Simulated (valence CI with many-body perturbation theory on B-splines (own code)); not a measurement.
Cn⁹⁺: E2, M1 decay

Level of theory: valence CI with perturbative core correlation (CI+MBPT): three valence electrons over a frozen Dirac-Fock core [Rn] 5f14, a basis of 7 s, 7 p, 8 d, 6 f, 4 g, 1 h functions for each j, with the one-electron correlation potential Σ1, the two-electron term Σ2, the three-electron term Σ3, Breit, model QED; selected CI, second order for the rest, scaled by the run's own slope (own B-spline code, finite nucleus).

No measured spectrum was set against this ion. As an estimate, terms of the open shell hold to 2 to 4 % of their energy, and close levels can change places. Excitations out of the core, of the other parity, are not computed and may begin above about 38.9 eV (a cautious bound); beyond it only levels of the ground parity were kept, without lifetimes. The start configuration was taken from a lighter ion of the sequence.

Lines 51 to 100 of 120 in falling wavelength, among levels below 313580 cm⁻¹, chosen from the decays that carry over 1 % of a level's rate. Wavelengths and rates use the calculated energies, so an error of 2000 cm⁻¹ moves a line at 1826 Å by 3.7 % and its rate by three times that or more. Electric multipoles are in the length gauge, E1 and E2 with the static RPA response of the core. S is in atomic units (e²a₀⁴ for E2 and M2, e²a₀⁶ for E3), for M1 in squared Bohr magnetons. Weak lines are less certain than strong ones. Lines between different terms over intervals too small for the method are left out, as are lines whose strength nearly cancels.

Levels are named by their leading jj configuration (3d3/2^4 stands for four electrons in 3d with j = 3/2), which in mixed levels can hold well under half, so a name can repeat and another be missing. Letters in brackets count levels of one name in rising energy.

```tsv
λ vac (Å)	Upper	Lower	Type	A (s⁻¹)	S (a.u.)
1889	(6d5/2^3) J=5/2	(6d3/2 6d5/2^2) J=5/2 [a]	M1	7.81e+02	1.17e+00
1826	(6d3/2 6d5/2^2) J=5/2 [a]	(6d3/2^2 6d5/2) J=5/2 [a]	M1	9.81e+01	1.33e-01
1700	(6d5/2^3) J=5/2	(6d3/2 6d5/2^2) J=3/2 [a]	M1	9.12e+02	9.96e-01
1668	(6d3/2 6d5/2^2) J=5/2 [b]	(6d3/2^2 6d5/2) J=5/2 [a]	M1	4.77e+01	4.93e-02
1615	(6d3/2^2 6d5/2) J=5/2 [b]	(6d3/2^3) J=3/2	M1	9.76e+01	9.15e-02
1615	(6d3/2^2 6d5/2) J=5/2 [b]	(6d3/2^3) J=3/2	E2	8.38e+00	4.94e-01
1607	(6d3/2 6d5/2^2) J=7/2 [b]	(6d3/2^2 6d5/2) J=5/2 [a]	M1	5.20e+01	6.40e-02
1607	(6d3/2 6d5/2^2) J=7/2 [b]	(6d3/2^2 6d5/2) J=5/2 [a]	E2	6.20e+00	4.74e-01
1496	(6d5/2^3) J=5/2	(6d3/2 6d5/2^2) J=7/2 [a]	M1	4.68e+02	3.48e-01
1490	(6d3/2 6d5/2^2) J=3/2 [b]	(6d3/2^2 6d5/2) J=1/2	M1	2.05e+01	1.01e-02
1473	(6d3/2 6d5/2^2) J=3/2 [b]	(6d3/2^2 6d5/2) J=7/2	E2	4.81e+01	1.19e+00
1397	(6d3/2 6d5/2^2) J=3/2 [b]	(6d3/2^2 6d5/2) J=3/2	M1	1.85e+02	7.48e-02
1294	(6d5/2^3) J=5/2	(6d3/2^2 6d5/2) J=5/2 [b]	M1	8.45e+01	4.07e-02
1292	(6d3/2 6d5/2^2) J=3/2 [b]	(6d3/2^2 6d5/2) J=5/2 [a]	M1	3.32e+02	1.06e-01
1245	(6d3/2 6d5/2^2) J=3/2 [a]	(6d3/2^3) J=3/2	M1	2.43e+01	6.94e-03
1160	(6d3/2 6d5/2^2) J=5/2 [a]	(6d3/2^3) J=3/2	M1	1.92e+01	6.67e-03
1131	(6d5/2^3) J=3/2	(6d3/2^2 6d5/2) J=7/2	E2	2.35e+01	1.55e-01
1128	(6d3/2 6d5/2 7s) J=7/2 [a]	(6d3/2 6d5/2^2) J=11/2	E2	1.33e+02	1.73e+00
1094	(6d3/2 6d5/2^2) J=5/2 [b]	(6d3/2^3) J=3/2	E2	4.66e+01	3.92e-01
1066	(6d3/2 6d5/2 7s) J=5/2 [a]	(6d3/2 6d5/2^2) J=5/2 [a]	E2	2.86e+02	2.11e+00
1057	(6d3/2 6d5/2 7s) J=9/2	(6d3/2 6d5/2^2) J=7/2 [b]	E2	1.57e+02	1.84e+00
1052	(6d3/2^2 7s) J=3/2	(6d3/2^2 6d5/2) J=1/2	E2	3.75e+02	1.73e+00
1044	(6d3/2^2 7s) J=3/2	(6d3/2^2 6d5/2) J=7/2	E2	4.61e+02	2.04e+00
1033	(6d5/2^3) J=5/2	(6d3/2^2 6d5/2) J=9/2	E2	7.62e+01	4.80e-01
1017	(6d3/2 6d5/2 7s) J=7/2 [a]	(6d3/2 6d5/2^2) J=9/2	E2	7.73e+02	6.01e+00
1015	(6d3/2^2 7s) J=1/2	(6d3/2^2 6d5/2) J=5/2 [b]	E2	2.21e+03	4.25e+00
1014	(6d3/2 6d5/2 7s) J=5/2 [a]	(6d3/2 6d5/2^2) J=1/2	E2	1.71e+02	9.82e-01
1012	(6d3/2 6d5/2 7s) J=3/2 [a]	(6d3/2 6d5/2^2) J=5/2 [a]	E2	1.10e+03	4.18e+00
1005	(6d3/2^2 7s) J=3/2	(6d3/2^2 6d5/2) J=3/2	E2	8.57e+02	3.13e+00
1003	(6d3/2 6d5/2 7s) J=5/2 [a]	(6d3/2 6d5/2^2) J=3/2 [a]	E2	4.12e+02	2.24e+00
992.6	(6d3/2^2 7s) J=5/2	(6d3/2^2 6d5/2) J=9/2	E2	1.61e+03	8.33e+00
979.3	(6d3/2^2 7s) J=5/2	(6d3/2^2 6d5/2) J=7/2	E2	1.02e+03	4.92e+00
979.0	(6d3/2 6d5/2 7s) J=9/2	(6d3/2 6d5/2^2) J=11/2	E2	1.31e+03	1.05e+01
976.2	(6d3/2 6d5/2 7s) J=7/2 [a]	(6d3/2 6d5/2^2) J=7/2 [a]	E2	6.60e+02	4.18e+00
964.6	(6d3/2 6d5/2 7s) J=3/2 [a]	(6d3/2 6d5/2^2) J=1/2	E2	2.33e+02	6.96e-01
955.1	(6d3/2 6d5/2 7s) J=3/2 [a]	(6d3/2 6d5/2^2) J=3/2 [a]	E2	2.81e+02	7.97e-01
949.2	(6d3/2^2 7s) J=3/2	(6d3/2^2 6d5/2) J=5/2 [a]	E2	1.49e+03	4.09e+00
945.0	(6d3/2^2 7s) J=5/2	(6d3/2^2 6d5/2) J=3/2	E2	2.09e+02	8.44e-01
928.7	(6d3/2 6d5/2 7s) J=5/2 [a]	(6d3/2 6d5/2^2) J=7/2 [a]	E2	1.86e+03	6.90e+00
895.8	(6d3/2^2 7s) J=5/2	(6d3/2^2 6d5/2) J=5/2 [a]	E2	9.55e+02	2.95e+00
894.2	(6d3/2 6d5/2 7s) J=9/2	(6d3/2 6d5/2^2) J=9/2	E2	9.46e+02	4.83e+00
887.3	(6d3/2 6d5/2 7s) J=3/2 [a]	(6d3/2 6d5/2^2) J=7/2 [a]	E2	1.91e+02	3.75e-01
886.5	(6d3/2 6d5/2 7s) J=5/2 [b]	(6d3/2 6d5/2^2) J=9/2	E2	3.65e+03	1.07e+01
885.9	(6d3/2 6d5/2 7s) J=7/2 [a]	(6d3/2^2 6d5/2) J=5/2 [b]	E2	2.00e+02	7.81e-01
846.6	(6d3/2 6d5/2 7s) J=5/2 [a]	(6d3/2^2 6d5/2) J=5/2 [b]	E2	2.18e+02	5.08e-01
812.1	(6d3/2 6d5/2 7s) J=3/2 [a]	(6d3/2^2 6d5/2) J=5/2 [b]	E2	1.32e+03	1.67e+00
791.1	(6d3/2 6d5/2 7s) J=9/2	(6d3/2^2 6d5/2) J=5/2 [b]	E2	1.63e+03	4.51e+00
775.2	(6d3/2^2 7s) J=1/2	(6d3/2^2 6d5/2) J=5/2 [a]	E2	2.13e+03	1.07e+00
772.6	(6d5/2^3) J=3/2	(6d3/2^3) J=3/2	E2	5.96e+01	5.86e-02
755.2	(6d3/2 6d5/2 7s) J=7/2 [a]	(6d3/2^2 6d5/2) J=9/2	E2	6.34e+02	1.11e+00
```

The calculation behind this needed 1.9 min on one thread of Intel Xeon at 2.3 GHz. The host was shared with other jobs.
